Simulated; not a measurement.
Reaction (redistribution): `[BH2][GaH2]` + `C=N[SiH](O)Br` → `O[BH][GaH2]` + `C=N[SiH2]Br`

Program: an electronic-structure code. Geometries: PBE0-D4/def2-TZVP. ΔE: electronic, gas phase. CCSD(T)/CBS adds triple-zeta CCSD(T) − MP2 to the extrapolated MP2 energy (def2 sets, frozen cores). For Br, Ga outer-core shells are correlated without core-valence functions, which leaves a few kJ/mol of doubt a bond. Scalar relativity is left out up to krypton. One conformer a species, not always the lowest.

`[BH2][GaH2]`:

```xyz
6

B    -0.266    0.373    0.999
Ga    0.233   -0.329   -0.877
H    -1.120    1.199    1.164
H     0.279   -0.016    1.993
H    -0.472   -1.581   -1.523
H     1.347    0.354   -1.758
```

`C=N[SiH](O)Br`:

Z-matrix (Å, degrees):
```
Si
N 1 1.729
Br 1 2.217 2 105.5
O 1 1.626 2 109.7 3 120.4
H 1 1.478 2 115.0 3 -119.6
C 2 1.258 1 124.8 3 109.7
H 4 0.959 1 117.7 2 -51.0
H 6 1.096 2 120.2 1 179.2
H 6 1.101 2 124.3 1 -0.9
```

`O[BH][GaH2]`:

```xyz
7

O    -1.184    1.164   -0.430
B    -0.608   -0.062   -0.425
Ga    1.163   -0.357    0.666
H    -1.990    1.211   -0.954
H    -1.140   -0.948   -1.053
H     2.594   -0.174    0.025
H     1.164   -0.834    2.171
```

`C=N[SiH2]Br`:

```xyz
8

C     0.932   -0.569   -1.094
N     0.225   -0.852   -0.091
Si   -0.780    0.315    0.709
Br    0.007    0.609    2.756
H     0.987    0.431   -1.553
H     1.547   -1.342   -1.568
H    -0.770    1.639    0.029
H    -2.149   -0.231    0.812
```

```json
{"species": "`[BH2][GaH2]`", "CCSD/CBS(def2) energy (Eh)": "-1951.06121"}
{"species": "`C=N[SiH](O)Br`", "CCSD/CBS(def2) energy (Eh)": "-3032.78865"}
{"species": "`O[BH][GaH2]`", "CCSD/CBS(def2) energy (Eh)": "-2026.29787"}
{"species": "`C=N[SiH2]Br`", "CCSD/CBS(def2) energy (Eh)": "-2957.55857"}
```

Work out ΔE.

ΔE = (-2026.29787) + (-2957.55857) − (-1951.06121) − (-3032.78865) = -0.00658 Eh = -17.3 kJ/mol. CCSD(T)/CBS gives -19.4 kJ/mol.

Largest T1 diagnostic among the species: 0.014.

The D4 term adds +3.0 kJ/mol with B3LYP and +1.7 kJ/mol with PBE0; it sums over pairs of atoms, weighted by their polarisabilities, and B3LYP, whose exchange is more repulsive, gets the larger term. From PBE to PBE0 (25 % exact exchange), in def2-TZVPP and without D4, ΔE moves by +5.1 kJ/mol.

B3LYP here is the variant with VWN-RPA as its local correlation; programs differ in this.

Wall-clock times of runs on species here (6 to 9 atoms): PBE0-D4/def2-TZVPP single point (4 runs), 1.4 to 7.5 s each; PBE0-D4/def2-TZVP relaxation (4 runs), 8 s to 3 min each; CCSD(T)/def2-TZVPP single point (4 runs), 11 s to 3.3 min each; PBE0-D4/def2-TZVP vibrational analysis (3 runs), 33 s to 2.5 min each. They ran on 2 to 4 threads of various Arm Neoverse and Intel Xeon processors. The hosts were shared, so the times are rough. The program was a development build.
